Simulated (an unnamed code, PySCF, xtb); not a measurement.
Reaction 2 R1 → P1, each structure at its B3LYP-D3(BJ)/def2-TZVP stationary point, reached from a drawn start (curvature not checked).
P1, Cl4 (SMILES ClCl.ClCl) (charge 0, multiplicity 1):
| atom | x (Å) | y (Å) | z (Å) |
|---|---|---|---|
| Cl | -2.2266 | 0.0000 | -1.0069 |
| Cl | -2.2266 | 0.0000 | 1.0069 |
| Cl | 1.2192 | 0.0000 | 0.0000 |
| Cl | 3.2340 | 0.0000 | 0.0000 |
R1, Cl2 (SMILES ClCl) (charge 0, multiplicity 1):
```
atom   x (Å)   y (Å)    z (Å)
----  ------  ------  -------
Cl    0.0000  0.0000   1.0068
Cl    0.0000  0.0000  -1.0068
```

P less R. No zero-point or thermal terms. One arrangement of each flexible species, with no search for the lowest. No counterpoise correction.

Cores are frozen in the correlated methods.

Programs: unnamed code; PySCF for the D3/D4 terms; xtb for the GFN methods. All values are computed, each at the level named.

```tsv
level	reaction energy (kcal/mol)
GFN2-xTB	-1.07
PBE-D4/def2-TZVPPD	-1.54
BLYP-D4/def2-TZVPPD	-1.41
B3LYP/def2-TZVPPD	0.22
B2PLYP/def2-TZVPPD	-0.56
MP2/aug-cc-pV(Q+d)Z	-1.71
SCS-MP2/aug-cc-pV(Q+d)Z	-1.18
CCSD/aug-cc-pV(Q+d)Z	[?]
CCSD(T)/aug-cc-pV(D+d)Z	[?]
```

Fill in the missing entries.


- CCSD/aug-cc-pV(Q+d)Z, reaction energy (kcal/mol): -0.92
- CCSD(T)/aug-cc-pV(D+d)Z, reaction energy (kcal/mol): -1.39
